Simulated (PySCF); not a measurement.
## Correlation energy of Cl⁺ (chlorine, charge +1)

[Ne] 3s2 3p3 4s1, high-spin 5S determinant (an excited configuration). Calculation: PySCF 2.14, in aug-cc-pCVTZ-DK with one added diffuse shell each of s, p, d, f type (9s8p6d4f, 91 functions); scalar relativity by spin-free X2C-1e. Frozen: [Ne]; 6 electrons correlated.

```json
{"level": "CCSD", "correlation energy (mhartree)": "-132.95"}
{"level": "(T)", "correlation energy (mhartree)": "-4.67"}
{"level": "CCSD(T)", "correlation energy (mhartree)": "-137.62"}
```

Diagnostics: T1 = 0.012, D1 = 0.0410, largest double amplitude 0.045.

Question: Is a single reference adequate?

Answer: Yes: T1 lies below 0.03 and no double amplitude reaches 0.07.
